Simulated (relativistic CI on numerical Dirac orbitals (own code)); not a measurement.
Line list: Forbidden lines, Fr⁶³⁺

Calculated at this level of theory: Dirac-Coulomb-Breit CI, KLI orbitals optimised for each configuration, a model potential for QED, unscaled Slater integrals (own radial code, finite nucleus).

Configurations in the expansion (outside the closed core [Ne]): 3s2.3p6.3d6, 3s2.3p5.3d7, 3s2.3p4.3d8, 3s.3p6.3d7, 3p6.3d8, 3s.3p5.3d8, 3s2.3p6.3d5.4s, 3s2.3p6.3d5.4p, 3s2.3p4.3d7.4s, 3s2.3p6.3d5.4d, 3s2.3p5.3d6.4s, 3s2.3p6.3d5.4f, 3s2.3p6.3d4.4s2, 3s.3p6.3d6.4s, 3p6.3d7.4s, 3s2.3p6.3d5.5s. Levels of other configurations are missing.

```csv
λ vac (nm),Lower,Upper,Type,A (s⁻¹),E lower (cm⁻¹),E upper (cm⁻¹)
6.7004,3s2.3p6.3d6 3F_4 [1],3s2.3p6.3d6 3F_3 [15],M1,3.39e+06,0,1492457
7.0962,3s2.3p6.3d6 3P_2 [2],3s2.3p6.3d6 3F_3 [15],M1,4.65e+06,83248,1492457
7.4702,3s2.3p6.3d6 5D_1 [6],3s2.3p6.3d6 3D_1 [23],M1,1.69e+07,1206764,2545416
7.5308,3s2.3p6.3d6 3F_4 [1],3s2.3p6.3d6 3D_3 [10],M1,8.53e+06,0,1327880
7.5494,3s2.3p6.3d6 3G_5 [8],3s2.3p6.3d6 1G_4 [24],M1,1.86e+07,1236576,2561181
7.7580,3s2.3p6.3d6 5D_3 [4],3s2.3p6.3d6 5D_3 [19],M1,2.35e+07,1155779,2444765
7.7808,3s2.3p6.3d6 5D_4 [5],3s2.3p6.3d6 5D_3 [19],M1,1.91e+07,1159558,2444765
7.8874,3s2.3p6.3d6 3F_2 [9],3s2.3p6.3d6 3F_2 [25],M1,1.56e+07,1312346,2580183
7.9830,3s2.3p6.3d6 5D_4 [5],3s2.3p6.3d6 3H_4 [18],M1,4.66e+07,1159558,2412226
7.9853,3s2.3p6.3d6 3D_3 [10],3s2.3p6.3d6 3F_2 [25],M1,9.19e+06,1327880,2580183
8.0094,3s2.3p6.3d6 3H_6 [7],3s2.3p6.3d6 1I_6 [21],M1,1.39e+07,1233358,2481897
8.0301,3s2.3p6.3d6 3G_5 [8],3s2.3p6.3d6 1I_6 [21],M1,5.79e+06,1236576,2481897
8.0868,3s2.3p6.3d6 3F_4 [1],3s2.3p6.3d6 3G_5 [8],M1,7.05e+06,0,1236576
8.1360,3s2.3p6.3d6 3P_2 [2],3s2.3p6.3d6 3F_2 [9],M1,2.08e+07,83248,1312346
8.1906,3s2.3p6.3d6 3H_6 [7],3s2.3p6.3d6 3H_5 [20],M1,1.89e+07,1233358,2454272
8.2122,3s2.3p6.3d6 3G_5 [8],3s2.3p6.3d6 3H_5 [20],M1,9.34e+06,1236576,2454272
8.2141,3s2.3p6.3d6 3F_2 [9],3s2.3p6.3d6 3F_3 [22],M1,9.82e+06,1312346,2529759
8.3055,3s2.3p6.3d6 5D_3 [4],3s2.3p6.3d6 5D_2 [16],M1,5.64e+07,1155779,2359807
8.3079,3s2.3p6.3d6 3P_0 [3],3s2.3p6.3d6 3P_1 [13],M1,1.49e+07,281314,1484990
8.3203,3s2.3p6.3d6 3D_3 [10],3s2.3p6.3d6 3F_3 [22],M1,1.58e+07,1327880,2529759
8.4802,3s2.3p6.3d6 5D_1 [6],3s2.3p6.3d6 5D_0 [17],M1,8.28e+07,1206764,2385988
8.5059,3s2.3p6.3d6 3G_5 [8],3s2.3p6.3d6 3H_4 [18],M1,8.73e+06,1236576,2412226
8.6240,3s2.3p6.3d6 3F_4 [1],3s2.3p6.3d6 5D_4 [5],M1,3.30e+07,0,1159558
8.6522,3s2.3p6.3d6 3F_4 [1],3s2.3p6.3d6 5D_3 [4],M1,2.85e+07,0,1155779
8.6727,3s2.3p6.3d6 5D_1 [6],3s2.3p6.3d6 5D_2 [16],M1,1.78e+07,1206764,2359807
8.8307,3s2.3p6.3d6 3F_2 [9],3s2.3p6.3d6 5D_3 [19],M1,8.30e+06,1312346,2444765
8.9006,3s2.3p6.3d6 3P_2 [2],3s2.3p6.3d6 5D_1 [6],M1,3.80e+07,83248,1206764
9.3237,3s2.3p6.3d6 3P_2 [2],3s2.3p6.3d6 5D_3 [4],M1,9.75e+06,83248,1155779
9.4433,3s2.3p6.3d6 1G_4 [12],3s2.3p6.3d6 3F_3 [22],M1,8.75e+06,1470809,2529759
10.168,3s2.3p6.3d6 1G_4 [12],3s2.3p6.3d6 3H_5 [20],M1,4.82e+06,1470809,2454272
```

Terms are leading LS components. Brackets give the number of a level in order of energy, since labels repeat. The list gives strong lines, with weight on those to low levels, among the lowest 200 of 2582 levels, so that lines to higher ones, which can be the strongest, are missing. Levels whose partners in the same complex of configurations lie outside the list can be far off, and so can their lines. Rates are taken at the computed energies, electric ones in the length gauge.

At this charge energies of transitions that change n are usually good to better than 1 %, and those within a shell (Δn = 0) to a few per cent.

LS names give the leading component of a level, which can be under half, so a name can repeat, a term be missing and a line seem to break the LS rules.

The run behind this took 1.7 s of wall time on one thread (processor not recorded).
